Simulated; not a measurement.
System: BNH$_{3}$, charge 0, doublet. BNH3 (SMILES [BH]N, doublet).
B3LYP-D3(BJ)/def2-TZVP minimum from the program:
```xyz
5

B     -0.8557    -0.0049    -0.0224
N      0.5158    -0.1008     0.0086
H     -1.4780     1.0104     0.0090
H      1.1355     0.6983     0.0620
H      1.0102    -0.9785    -0.0196
```
Charge 0, spin multiplicity 2.

Atomisation energy term by term, kcal/mol (programs: the program). UHF or UKS for unpaired electrons; spin-orbit terms are left out. Cores are frozen in correlated methods. Rows without X2C or -DK are non-relativistic. CBS(X,Y): correlation extrapolated as X^-3, Hartree-Fock from the larger set. A bracket is a step between two methods taken in the basis named. 'core' is core correlation in cc-pwCVTZ, 'X2C' scalar relativity in cc-pVTZ-DK, both at CCSD(T). Where a partner has so few electrons that a lower coupled-cluster level is exact, that level stands in.

```csv
term,basis,kcal/mol
Hartree-Fock,cc-pVQZ,285.50
CCSD correlation,"CBS(cc-pVTZ,cc-pVQZ)",96.93
(T),"CBS(cc-pVTZ,cc-pVQZ)",5.61
CCSDT(Q) - CCSD(T),cc-pVTZ,0.17
CCSDTQ - CCSDT(Q),cc-pVDZ,-0.04
core correlation,cc-pwCVTZ,1.84
scalar relativity,"X2C, cc-pVTZ-DK",-0.35
minus zero-point energy,"B3LYP-D3(BJ)/def2-TZVP, harmonic",-22.82
sum: D0,,366.8
```

The step beyond CCSD(T) by other levels: CCSDTQ in cc-pVDZ 0.36; CCSDT(Q) in cc-pVDZ 0.40 kcal/mol.
